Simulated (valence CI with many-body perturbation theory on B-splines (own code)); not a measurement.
**Energy levels of Fr XVI**

Method: valence CI with perturbative core correlation (CI+MBPT): four valence electrons over a frozen Dirac-Fock core [Xe] 4f14, radial functions for each j: 7 s, 7 p, 8 d, 6 f, 4 g, 1 h, with the one-electron correlation potential Σ1 (screened to all orders), the two-electron term Σ2, the three-electron term Σ3, Breit, model QED; selected single and double excitations, second order for the rest, scaled by the run's own slope (own B-spline code, finite nucleus).

No measured spectrum was set against this ion. As an estimate, terms of the open shell hold to 2 to 4 % of their energy, and close levels can change places. Excitations out of the core, of the other parity, are not computed and may begin above about 63.2 eV (a cautious bound); beyond it only levels of the ground parity were kept, without lifetimes.

Levels 46 to 72 of 72, with energies above the lowest level, (5d3/2^4) J=0. "Leading %" is the weight of the configuration and term that name the level; weights of strongly mixed levels are sums over their largest components and can fall short. In the jj column 3d3/2^4 stands for four electrons in 3d with j = 3/2.

| No. | Configuration | Term | J | E (cm⁻¹) | Leading % | Second component | g | Leading jj |
| --- | --- | --- | --- | --- | --- | --- | --- | --- |
| 46 | 5d³6s | ³P | 0 | 681310 | 99 |  |  | 5d3/2^2 5d5/2 6s (99 %) |
| 47 | 5d³6s | ⁵P | 3 | 698040 | 65 | 23 % 5d³6s ³D | 1.516 | 5d3/2^2 5d5/2 6s (72 %) |
| 48 | 5d³6s | ³P | 2 | 709080 | 38 | 24 % 5d³6s ³F | 1.182 | 5d3/2^2 5d5/2 6s (86 %) |
| 49 | 5d³6s | ⁵F | 4 | 710860 | 45 | 26 % 5d³6s ³G | 1.185 | 5d3/2 5d5/2^2 6s (87 %) |
| 50 | 5d³6s | ⁵F | 5 | 714910 | 52 | 36 % 5d³6s ³H | 1.220 | 5d3/2 5d5/2^2 6s (88 %) |
| 51 | 5d³6s | ³F | 3 | 716010 | 44 | 36 % 5d³6s ³G | 0.996 | 5d3/2 5d5/2^2 6s (95 %) |
| 52 | 5d³6s | ³F | 4 | 723970 | 51 | 38 % 5d³6s ³H | 1.058 | 5d3/2 5d5/2^2 6s (98 %) |
| 53 | 5d³6s | ³D | 2 | 724200 | 34 | 32 % 5d³6s ⁵P | 1.344 | 5d3/2 5d5/2^2 6s (96 %) |
| 54 | 5d³6s | ³P | 1 | 725070 | 40 | 28 % 5d³6s ⁵P | 1.476 | 5d3/2 5d5/2^2 6s (96 %) |
| 55 | 5d³6s | ³H | 6 | 730600 | 99 |  | 1.166 | 5d3/2 5d5/2^2 6s (99 %) |
| 56 | 5d³6s | ³P | 1 | 731390 | 54 | 24 % 5d³6s ³D | 1.168 | 5d3/2 5d5/2^2 6s (96 %) |
| 57 | 5d³6s | ³D | 3 | 732580 | 50 | 26 % 5d³6s ³F | 1.292 | 5d3/2 5d5/2^2 6s (76 %) |
| 58 | 5d³6s | ³P | 0 | 733940 | 99 |  |  | 5d3/2 5d5/2^2 6s (99 %) |
| 59 | 5d³6s | ¹H | 5 | 737170 | 63 | 34 % 5d³6s ³H | 1.017 | 5d3/2 5d5/2^2 6s (98 %) |
| 60 | 5d³6s | ³F | 2 | 738620 | 26 | 25 % 5d³6s ³P | 1.099 | 5d3/2 5d5/2^2 6s (86 %) |
| 61 | 5d³6s | ³D | 3 | 740760 | 44 | 39 % 5d³6s ³F | 1.237 | 5d3/2 5d5/2^2 6s (94 %) |
| 62 | 5d³6s | ³F | 4 | 744340 | 82 | 9 % 5d³6s ³G | 1.213 | 5d3/2 5d5/2^2 6s (96 %) |
| 63 | 5d³6s | ³F | 2 | 745930 | 35 | 34 % 5d³6s ¹D | 0.987 | 5d3/2 5d5/2^2 6s (95 %) |
| 64 | 5d³6s | ¹F | 3 | 750210 | 68 | 14 % 5d³6s ³F | 1.013 | 5d3/2 5d5/2^2 6s (92 %) |
| 65 | 5d³6s | ³P | 2 | 768710 | 38 | 34 % 5d³6s ³D | 1.273 | 5d3/2 5d5/2^2 6s (66 %) |
| 66 | 5d³6s | ³G | 5 | 769270 | 55 | 24 % 5d³6s ⁵F | 1.209 | 5d5/2^3 6s (92 %) |
| 67 | 5d³6s | ³D | 1 | 769740 | 60 | 24 % 5d³6s ¹P | 0.745 | 5d3/2 5d5/2^2 6s (81 %) |
| 68 | 5d³6s | ¹G | 4 | 777240 | 33 | 32 % 5d³6s ³F | 1.074 | 5d5/2^3 6s (97 %) |
| 69 | 5d³6s | ³D | 2 | 795050 | 44 | 29 % 5d³6s ¹D | 1.215 | 5d5/2^3 6s (68 %) |
| 70 | 5d³6s | ³D | 1 | 795590 | 58 | 21 % 5d³6s ¹P | 0.811 | 5d5/2^3 6s (80 %) |
| 71 | 5d³6s | ³D | 3 | 806890 | 64 | 12 % 5d³6s ¹F | 1.286 | 5d5/2^3 6s (89 %) |
| 72 | 5d³6s | ¹D | 2 | 812560 | 50 | 18 % 5d³6s ³D | 1.028 | 5d5/2^3 6s (89 %) |

The run behind this took 5.4 min (wall time) on one thread of Intel Xeon at 2.3 GHz. The host was shared with other jobs.
